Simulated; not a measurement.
Cost and result up the ladder for InMe2(PH2) (C2H8InP) (12 atoms). Charge 0, multiplicity 1. Geometry: PBE0-D4/def2-SVP.

```
atom    x (Å)    y (Å)    z (Å)
 In1   0.1173  -0.1121   0.0475
  C2  -1.2578  -0.8649  -1.4525
  H3  -2.2100  -1.1515  -0.9811
  H4  -0.8324  -1.7658  -1.9217
  H5  -1.4549  -0.1183  -2.2349
  C6   1.1385   1.7938  -0.1223
  H7   1.7696   1.9962   0.7540
  H8   0.4013   2.6048  -0.2275
  H9   1.7706   1.7962  -1.0241
 P10   0.6627  -1.6114   2.0051
 H11   0.5887  -0.5476   2.9575
 H12  -0.6936  -2.0195   2.2001
```

The program on 4 threads of Intel Xeon on a shared host. Times are rough, and most runs start from the orbitals of an earlier one. ωB97M-V/def2-TZVP serves as the yardstick here, not as an exact answer. Differences are given only for rows in sets of like size (and for xTB, whose basis is part of the method), since another set adds its own error. Binding counts from free atoms at the same level (In doublet, C triplet, H doublet, P quartet; other spins of the atoms weren't run), without zero-point energy or a counterpoise term.

In the def2 sets In takes a core potential; there is no spin–orbit coupling. Correlated methods freeze 11 core orbitals; core or outer-core shells of In are correlated, in sets that lack core-valence functions.

Correlated methods converge slowly with the basis.

```json
{"level": "PBE-D4/def2-TZVP", "functions": "197", "binding energy per atom (eV)": "3.34", "difference from ωB97M-V/def2-TZVP (eV)": "0.01"}
{"level": "CAM-B3LYP-D4/def2-TZVP", "functions": "197", "binding energy per atom (eV)": "3.32", "difference from ωB97M-V/def2-TZVP (eV)": "-0.01"}
{"level": "PBE-D4/def2-SVP", "functions": "112", "binding energy per atom (eV)": "3.33", "difference from ωB97M-V/def2-TZVP (eV)": "–"}
{"level": "r2SCAN-D4/def2-TZVPD", "functions": "245", "binding energy per atom (eV)": "3.31", "difference from ωB97M-V/def2-TZVP (eV)": "-0.01"}
{"level": "PBE0-D4/def2-TZVPD", "functions": "245", "binding energy per atom (eV)": "3.31", "difference from ωB97M-V/def2-TZVP (eV)": "-0.02"}
{"level": "PBE0-D4/def2-TZVP (with forces)", "functions": "197", "binding energy per atom (eV)": "3.31", "difference from ωB97M-V/def2-TZVP (eV)": "-0.02"}
{"level": "PBE-D4/def2-TZVPD", "functions": "245", "binding energy per atom (eV)": "3.34", "difference from ωB97M-V/def2-TZVP (eV)": "0.01"}
{"level": "revPBE-D4/def2-TZVP", "functions": "197", "binding energy per atom (eV)": "3.27", "difference from ωB97M-V/def2-TZVP (eV)": "-0.06"}
{"level": "r2SCAN-D4/def2-TZVP", "functions": "197", "binding energy per atom (eV)": "3.31", "difference from ωB97M-V/def2-TZVP (eV)": "-0.01"}
{"level": "BLYP-D4/def2-TZVP", "functions": "197", "binding energy per atom (eV)": "3.28", "difference from ωB97M-V/def2-TZVP (eV)": "-0.04"}
{"level": "r2SCANh-D4/def2-TZVP", "functions": "197", "binding energy per atom (eV)": "3.30", "difference from ωB97M-V/def2-TZVP (eV)": "-0.03"}
{"level": "ωB97M-V/def2-TZVP", "functions": "197", "binding energy per atom (eV)": "3.33", "difference from ωB97M-V/def2-TZVP (eV)": "0.00"}
{"level": "CCSD(T)/def2-TZVP", "functions": "197", "binding energy per atom (eV)": "3.19", "difference from ωB97M-V/def2-TZVP (eV)": "-0.14"}
{"level": "PBE0-D4/def2-SVP", "functions": "112", "binding energy per atom (eV)": "3.30", "difference from ωB97M-V/def2-TZVP (eV)": "–"}
```

Estimate how long each takes.

PBE-D4/def2-SVP 1.9 s; PBE0-D4/def2-SVP 2.9 s; revPBE-D4/def2-TZVP 3.2 s; BLYP-D4/def2-TZVP 4.1 s; PBE-D4/def2-TZVP 4.3 s; PBE-D4/def2-TZVPD 4.7 s; r2SCAN-D4/def2-TZVP 6.5 s; CAM-B3LYP-D4/def2-TZVP 6.5 s; PBE0-D4/def2-TZVPD 7 s; r2SCAN-D4/def2-TZVPD 8 s; r2SCANh-D4/def2-TZVP 8 s; PBE0-D4/def2-TZVP (with forces) 8.5 s; ωB97M-V/def2-TZVP 15 s; CCSD(T)/def2-TZVP 86 s. On shared hardware such times vary by a factor of up to 3.
